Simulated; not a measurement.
Nudged elastic band run: BrH3SSi2

Input:

```yaml
crystal:
  periodic: [false, false, false]
  atoms:
    - { symbol: Br, position_ang: [-2.67014, 1.026827, -0.251141] }
    - { symbol: Si, position_ang: [-0.612335, 0.343542, -0.799417] }
    - { symbol: Si, position_ang: [0.894368, -0.211613, 0.784304] }
    - { symbol: S, position_ang: [-0.138644, -1.728994, -0.420503] }
    - { symbol: H, position_ang: [-0.307681, 0.835455, -2.163649] }
    - { symbol: H, position_ang: [0.530568, -0.194859, 2.224603] }
    - { symbol: H, position_ang: [2.365163, -0.138258, 0.580002] }
basis:
  gaussian: { orbitals: def2-SVP }
hamiltonian:
  xc: b3lyp
  dispersion: d4
neb:
  order_check: false
  images: 9
  f_tol: 0.05
  max_iterations: 60
  final_atoms:
    - { symbol: Br, position_ang: [-2.61311093, 0.41916914, -0.42734539] }
    - { symbol: Si, position_ang: [-0.38204778, 0.65520768, -0.40238272] }
    - { symbol: Si, position_ang: [1.06988363, 0.504482, 1.42180909] }
    - { symbol: S, position_ang: [0.54475461, -1.42581995, -0.09563009] }
    - { symbol: H, position_ang: [0.01209601, 1.01725868, -1.79371557] }
    - { symbol: H, position_ang: [-0.14878399, 0.02658988, 2.20978114] }
    - { symbol: H, position_ang: [1.57850745, -1.26478742, -0.95831746] }
  initial_path:
    images:
      - { positions_ang: [[-2.67014, 1.026827, -0.251141], [-0.612335, 0.343542, -0.799417], [0.894368, -0.211613, 0.784304], [-0.138644, -1.728994, -0.420503], [-0.307681, 0.835455, -2.163649], [0.530568, -0.194859, 2.224603], [2.365163, -0.138258, 0.580002]] }
      - { positions_ang: [[-2.66147367, 0.93818479, -0.24020366], [-0.60341925, 0.38027685, -0.7889996], [0.89072581, -0.12652197, 0.80266376], [-0.05290788, -1.66142103, -0.4003655], [-0.28194661, 0.85658812, -2.15887111], [0.51549145, -0.15019068, 2.23830689], [2.25482915, -0.30481607, 0.50166822]] }
      - { positions_ang: [[-2.65280734, 0.84954258, -0.22926632], [-0.5945035, 0.41701169, -0.7785822], [0.88708361, -0.04143094, 0.82102351], [0.03282823, -1.59384805, -0.380228], [-0.25621222, 0.87772123, -2.15409321], [0.50041491, -0.10552236, 2.25201079], [2.14449531, -0.47137414, 0.42333443]] }
      - { positions_ang: [[-2.64414101, 0.76090036, -0.21832898], [-0.58558774, 0.45374654, -0.7681648], [0.88344142, 0.04366009, 0.83938327], [0.11856435, -1.52627508, -0.36009049], [-0.23047784, 0.89885435, -2.14931532], [0.48533836, -0.06085404, 2.26571468], [2.03416146, -0.63793222, 0.34500065]] }
      - { positions_ang: [[-2.63547468, 0.67225815, -0.20739164], [-0.57667199, 0.49048139, -0.7577474], [0.87979923, 0.12875112, 0.85774302], [0.20430046, -1.45870211, -0.33995299], [-0.20474345, 0.91998746, -2.14453743], [0.47026182, -0.01618573, 2.27941858], [1.92382761, -0.80449029, 0.26666686]] }
      - { positions_ang: [[-2.62680835, 0.58361594, -0.1964543], [-0.56775624, 0.52721624, -0.74733], [0.87615703, 0.21384215, 0.87610278], [0.29003658, -1.39112914, -0.31981549], [-0.17900906, 0.94112058, -2.13975954], [0.45518527, 0.02848259, 2.29312247], [1.81349377, -0.97104836, 0.18833308]] }
      - { positions_ang: [[-2.62406887, 0.55072658, -0.24263252], [-0.53061455, 0.55281452, -0.67834055], [0.91490235, 0.27197012, 0.98524404], [0.34098019, -1.3980673, -0.27497841], [-0.14078805, 0.9563482, -2.07055074], [0.33439142, 0.02810405, 2.27645421], [1.7664965, -1.02979617, -0.04099703]] }
      - { positions_ang: [[-2.62132938, 0.51783722, -0.28881074], [-0.49347286, 0.57841281, -0.60935109], [0.95364767, 0.33009809, 1.0943853], [0.39192379, -1.40500546, -0.23014133], [-0.10256703, 0.97157582, -2.00134195], [0.21359757, 0.02772551, 2.25978594], [1.71949924, -1.08854398, -0.27032714]] }
      - { positions_ang: [[-2.6185899, 0.48494786, -0.33498896], [-0.45633116, 0.6040111, -0.54036163], [0.99239299, 0.38822606, 1.20352656], [0.4428674, -1.41194363, -0.18530425], [-0.06434602, 0.98680344, -1.93213315], [0.09280371, 0.02734696, 2.24311767], [1.67250198, -1.14729179, -0.49965725]] }
      - { positions_ang: [[-2.61585042, 0.4520585, -0.38116718], [-0.41918947, 0.62960939, -0.47137218], [1.03113831, 0.44635403, 1.31266782], [0.493811, -1.41888179, -0.14046717], [-0.026125, 1.00203106, -1.86292436], [-0.02799014, 0.02696842, 2.22644941], [1.62550472, -1.20603961, -0.72898736]] }
      - { positions_ang: [[-2.61311093, 0.41916914, -0.42734539], [-0.38204778, 0.65520768, -0.40238272], [1.06988363, 0.504482, 1.42180909], [0.54475461, -1.42581995, -0.09563009], [0.01209601, 1.01725868, -1.79371557], [-0.14878399, 0.02658988, 2.20978114], [1.57850745, -1.26478742, -0.95831746]] }
```

Launched with:

```bash
$ dft run input.yaml --threads 2 --pin off --max-ram 3072MiB --backend cpu --events-out ev --progress --plain --runs-dir out
```

Output, in part (warnings, iteration lines, the closing report on the highest movable image, with atoms numbered from 0):

```
NEB end point (image 0): max|allowed force component| = 1.133e-2 eV/Å (the criterion of neb.relax_end_points is 1.000e-2)
NEB end point (image 10): max|allowed force component| = 1.732e-2 eV/Å (the criterion of neb.relax_end_points is 1.000e-2)
NEB iter   1: max|band force component| = 4.407e0 eV/Å  barrier→ = 3.2780 eV  barrier← = 2.1459 eV  Δτ_max = 0.2000 Å  (281 SCF iters)
NEB iter   2: max|band force component| = 1.364e0 eV/Å  barrier→ = 2.1661 eV  barrier← = 1.0340 eV  Δτ_max = 0.1458 Å  (255 SCF iters)
NEB iter   3: max|band force component| = 1.091e0 eV/Å  barrier→ = 2.0858 eV  barrier← = 0.9537 eV  Δτ_max = 0.1235 Å  (250 SCF iters)
NEB iter   4: max|band force component| = 5.563e-1 eV/Å  barrier→ = 1.9224 eV  barrier← = 0.7903 eV  CI = image 5  Δτ_max = 0.1564 Å  (244 SCF iters)
NEB iter   5: max|band force component| = 2.999e-1 eV/Å  barrier→ = 1.8541 eV  barrier← = 0.7220 eV  CI = image 5  Δτ_max = 0.0528 Å  (250 SCF iters)
NEB iter   6: max|band force component| = 1.419e-1 eV/Å  barrier→ = 1.8480 eV  barrier← = 0.7159 eV  CI = image 5  Δτ_max = 0.0227 Å  (234 SCF iters)
NEB iter   7: max|band force component| = 7.041e-2 eV/Å  barrier→ = 1.8477 eV  barrier← = 0.7156 eV  CI = image 5  Δτ_max = 0.0140 Å  (232 SCF iters)
NEB iter   8: max|band force component| = 3.036e-2 eV/Å  barrier→ = 1.8472 eV  barrier← = 0.7151 eV  CI = image 5  Δτ_max = 0.0000 Å  (466 SCF iters)
Total energy: -96671.46903132 eV, -3552.6109606259 hartree
Atom 0 at    -2.590594     0.619758    -0.126890 Å, force    -0.004164     0.001369     0.010397 eV/Å
Atom 1 at    -0.451158     0.387265    -0.730693 Å, force     0.019811     0.000350    -0.014619 eV/Å
Atom 2 at     1.158969     0.423413     0.972538 Å, force    -0.000224     0.002149     0.003609 eV/Å
Atom 3 at     0.299129    -1.601582    -0.536690 Å, force     0.001938     0.004451    -0.001034 eV/Å
Atom 4 at    -0.289031     1.002255    -2.068894 Å, force    -0.005624    -0.006327     0.004848 eV/Å
Atom 5 at     0.273377     0.090777     2.157004 Å, force    -0.005829    -0.002116    -0.003849 eV/Å
Atom 6 at     1.660606    -0.989786     0.287824 Å, force    -0.005909     0.000125     0.000647 eV/Å
Dipole moment:     0.188568     0.219722    -0.000525 e Å
```

The forces met the threshold. A vibrational analysis at the climbing image gives one clearly imaginary mode, 893i cm⁻¹: a first-order saddle point. The orbitals stay closed-shell, which can raise the energy where a bond breaks towards radicals; this wasn't checked here.

Final band (atoms are numbered from 1 in the order of the input):

```json
{"image": "0", "path coordinate (Å)": "0.00", "energy (eV)": "0.00", "Si3–H7 (Å)": "1.49", "S4–H7 (Å)": "3.13"}
{"image": "1", "path coordinate (Å)": "0.36", "energy (eV)": "0.06", "Si3–H7 (Å)": "1.48", "S4–H7 (Å)": "3.01"}
{"image": "2", "path coordinate (Å)": "0.71", "energy (eV)": "0.37", "Si3–H7 (Å)": "1.47", "S4–H7 (Å)": "2.73"}
{"image": "3", "path coordinate (Å)": "1.07", "energy (eV)": "0.95", "Si3–H7 (Å)": "1.47", "S4–H7 (Å)": "2.42"}
{"image": "4", "path coordinate (Å)": "1.43", "energy (eV)": "1.54", "Si3–H7 (Å)": "1.51", "S4–H7 (Å)": "2.09"}
{"image": "5", "path coordinate (Å)": "1.78", "energy (eV)": "1.85", "Si3–H7 (Å)": "1.65", "S4–H7 (Å)": "1.71"}
{"image": "6", "path coordinate (Å)": "2.14", "energy (eV)": "1.69", "Si3–H7 (Å)": "1.98", "S4–H7 (Å)": "1.42"}
{"image": "7", "path coordinate (Å)": "2.50", "energy (eV)": "1.58", "Si3–H7 (Å)": "2.27", "S4–H7 (Å)": "1.37"}
{"image": "8", "path coordinate (Å)": "2.86", "energy (eV)": "1.41", "Si3–H7 (Å)": "2.53", "S4–H7 (Å)": "1.35"}
{"image": "9", "path coordinate (Å)": "3.22", "energy (eV)": "1.21", "Si3–H7 (Å)": "2.78", "S4–H7 (Å)": "1.35"}
{"image": "10", "path coordinate (Å)": "3.58", "energy (eV)": "1.13", "Si3–H7 (Å)": "3.01", "S4–H7 (Å)": "1.36"}
```

The run took 2.1 min on 2 threads of Intel(R) Xeon(R) 6975P-C (Granite Rapids), with other jobs on the host, peak memory 0.26 GiB.
